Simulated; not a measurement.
Bonds to the group Y in football cage [(HSn)11(YSn)O14(OH)6]2+, five-coordinate site. Isolated molecules, 0 K electronic values unless said otherwise. Each species was relaxed from one start; no search for lower structures was made at this level. In the def2 sets, heavy atoms carry core potentials. Strings in code marks are SMILES.

B3LYP has the VWN-RPA correlation part, as in Gaussian. 

A: Y = vinyl (football cage [(HSn)11(vinylSn)O14(OH)6]2+, five-coordinate site)
B: Y = trifluoromethyl
C: Y = benzyl (football cage [(HSn)11(benzylSn)O14(OH)6]2+, five-coordinate site)
D: Y = n-butyl
E: Y = isopropyl
F: Y = tert-butyl

Task: Put the candidates in order of HOMO–LUMO gap, lowest first, for B3LYP-D3(BJ)/def2-SVP // PBE-D3(BJ)/def2-SVP.

Result: C (3.85 eV), F (4.72 eV), E (4.96 eV), D (5.03 eV), A (5.17 eV), B (5.42 eV)
